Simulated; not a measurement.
Isoelectronic series with 13 electrons, all held in the configuration [Ne] 3s2 3p1, which need not be the ground one along the series. Method: scalar-relativistic Kohn-Sham, r2SCAN, spin-polarised, spherical densities, finite nucleus; open shells are filled with parallel spins first (spin-orbit coupling, left out, can overturn this in heavy ions); meta-GGA in the generalised Kohn-Sham scheme; Fermi nuclear charge, rms radius of each element as measured or else 0.836 A^(1/3) + 0.57 fm; computed with a radial shooting solver on a logarithmic mesh with Libxc functionals. Total energies (hartree) and orbital eigenvalues (Ry):

| ion | E (hartree) | 3p up | 3s down |
|---|---|---|---|
| Al | -242.79133 | -0.22469 | -0.54296 |
| Sc8+ | -741.58550 | -12.44612 | -13.97922 |
| Cu16+ | -1525.81597 | -39.37686 | -42.28315 |
| Rb24+ | -2602.85260 | -80.88357 | -85.53547 |
| Rh32+ | -3983.55377 | -137.1839 | -144.2638 |
| I40+ | -5682.57998 | -208.6102 | -219.2452 |
| Pm48+ | -7719.2111 | -295.5922 | -311.5388 |
| Tm56+ | -10118.5593 | -398.6591 | -422.5608 |
| Ir64+ | -12913.5615 | -518.4460 | -554.2065 |
| At72+ | -16147.8293 | -655.7039 | -709.0373 |
| Np80+ | -19879.8692 | -811.3129 | -890.5631 |
| Md88+ | -24191.3694 | -986.2966 | -1103.757 |
| Mt96+ | -29198.6910 | -1181.842 | -1355.825 |
| Ts104+ | -35074.0713 | -1399.319 | -1657.533 |

Cost: 14 timed runs behind this needed 0.11 to 0.16 s of wall time each (median 0.11 s), on one thread (processor not recorded).
